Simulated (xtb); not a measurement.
C₆H₅CuO, charge -1, doublet, at the geometry of the source list (GFN-xTB shapes and energies of metal compounds can be far from the true ones) (the multiplicity is a formal guess); GFN2-xTB in xtb.

Starting point, a job that works:

xtb was given this input:
```
$ xtb mol.xyz --gfn 2 --chrg -1 --uhf 1 --json

# file mol.xyz
13

Cu     0.52210000     0.22760000     0.87150000
C     -1.36000000    -0.37300000     0.03070000
C     -0.37400000    -1.32420000    -0.31370000
C      0.61420000    -0.67010000    -1.08020000
C      0.23970000     0.68570000    -1.21030000
C     -0.97990000     0.86930000    -0.52410000
H     -2.27850000    -0.57650000     0.55420000
H     -0.41180000    -2.37850000    -0.09940000
H      1.46170000    -1.13940000    -1.54970000
H      0.75220000     1.42950000    -1.79600000
H     -1.55940000     1.77620000    -0.49780000
O      1.97340000     0.86150000     3.28510000
C      1.40040000     0.61180000     2.32980000
```

It converges to -23.41432 Eh. This is a single point on the Cu(Cp)(CO) anion, far from a minimum (gradient norm 0.229 Eh/bohr). The odd electron is shared equally between two nearly degenerate orbitals, so the gap is 0.00 eV.

Edit:
```diff
 13
-
```

What does the program do after this edit?

The XYZ file lacks its comment line. The program stops before any SCF cycle: `-1- Error: Atom number missmatch in xyz file`.

Edit:
```diff
-Cu     0.52210000     0.22760000     0.87150000
-C     -1.36000000    -0.37300000     0.03070000
-C     -0.37400000    -1.32420000    -0.31370000
-C      0.61420000    -0.67010000    -1.08020000
-C      0.23970000     0.68570000    -1.21030000
-C     -0.97990000     0.86930000    -0.52410000
-H     -2.27850000    -0.57650000     0.55420000
-H     -0.41180000    -2.37850000    -0.09940000
-H      1.46170000    -1.13940000    -1.54970000
-H      0.75220000     1.42950000    -1.79600000
-H     -1.55940000     1.77620000    -0.49780000
-O      1.97340000     0.86150000     3.28510000
-C      1.40040000     0.61180000     2.32980000
+Cu    0.98662601    0.43010167    1.64689632
+C    -2.57002753   -0.70486784    0.05801459
+C    -0.70675757   -2.50237533   -0.59280709
+C     1.16066979   -1.26630548   -2.04128216
+C     0.45296735    1.29578520   -2.28713553
+C    -1.85174263    1.64273892   -0.99040546
+H    -4.30574097   -1.08942711    1.04728622
+H    -0.77818922   -4.49471359   -0.18783878
+H     2.76221268   -2.15315395   -2.92850858
+H     1.42145199    2.70136350   -3.39394812
+H    -2.94683892    3.35653154   -0.94070566
+O     3.72918553    1.62799906    6.20793929
+C     2.64637246    1.15613444    4.40268393
```

Predict the outcome of the edited job.

Coordinates in bohr were typed where the program reads ångström. The run ends without an error, but with the wrong result: -21.44006 Eh against -23.41432 Eh for the correct input (1238.9 kcal/mol). Signs: 226 SCF cycles in place of 11, and a charge of +0.71 on Cu in place of -0.03. The gradient norm, 0.205 Eh/bohr in place of 0.229 Eh/bohr, gives no warning.

Edit:
```diff
 # file mol.xyz
-13
+12
-H      1.46170000    -1.13940000    -1.54970000
```

Predict the outcome of the edited job.

The line of atom 9 (H) was lost. The run ends without an error, but with the wrong result: -22.85334 Eh against -23.41432 Eh for the correct input (352.0 kcal/mol). The energy is that of a different molecule, with 12 atoms in place of 13. Neither the gap (0.17 eV in place of 0.00 eV) nor the gradient norm (0.129 Eh/bohr in place of 0.229 Eh/bohr) points to the mistake.

Edit:
```diff
-H     -0.41180000    -2.37850000    -0.09940000
+H    -0.37967000   -1.48234500   -0.28155500
```

What does the program do after this edit?

Atom 8 was placed far too close to atom 3. The run ends without an error, but with the wrong result: -11.81696 Eh against -23.41432 Eh for the correct input (11.60 Eh). Signs: gradient norm 76.362 Eh/bohr in place of 0.229 Eh/bohr.
